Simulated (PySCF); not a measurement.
A side-by-side comparison of computed properties.

First species: C₇H₇F₃O₂.
InChI=1S/C7H7F3O2/c1-3-5(4-12-2)6(11)7(8,9)10/h1,5H,4H2,2H3/t5-/m0/s1

Second species: C₇H₁₄OS.
SMILES: `C1[C@H](C)CCC[S@](C1)=O`

Levels: PBE0/pcSseg-1 for HOMO energy, LUMO energy and HOMO–LUMO gap. Geometries: GFN2-xTB. All species are isolated and taken at one optimised geometry, non-relativistic unless stated; the electronic structure was computed with PySCF and density fitting.

Dipoles, sizes and rotational constants follow the conformer. The torsions of the flexible species, by atom-mapped SMILES:
- `[CH:1]#[C:2][C@@H:3]([CH2:4][O:5][CH3:6])[C:7](=[O:8])[C:9]([F:10])([F:11])[F:12]`: C2–C3–C4–O5 -170°, C3–C4–O5–C6 -177°, C2–C3–C7–O8 -25°, C3–C7–C9–F10 -22°

The conformers of `C[C@@H]1CCC[S@@](=O)CC1` aren't listed.

```tsv
property	column X	column Y
HOMO energy	-6.33 eV	-8.03 eV
LUMO energy	0.85 eV	-1.81 eV
HOMO–LUMO gap	7.18 eV	6.22 eV
```

Which column belongs to which species?

Column X is the second species and column Y the first. The first has 19 atoms and 92 electrons, the second 23 and 80.

How does each property change from the first species to the second?

HOMO energy +1.70 eV; LUMO energy +2.66 eV; HOMO–LUMO gap +0.96 eV.

Time and hardware: of two timed runs behind this (PBE0/pcSseg-1 NMR shielding; inputs of 19 to 23 atoms), the shorter took 62 s of wall time and the longer 75 s, on one thread (processor not recorded).
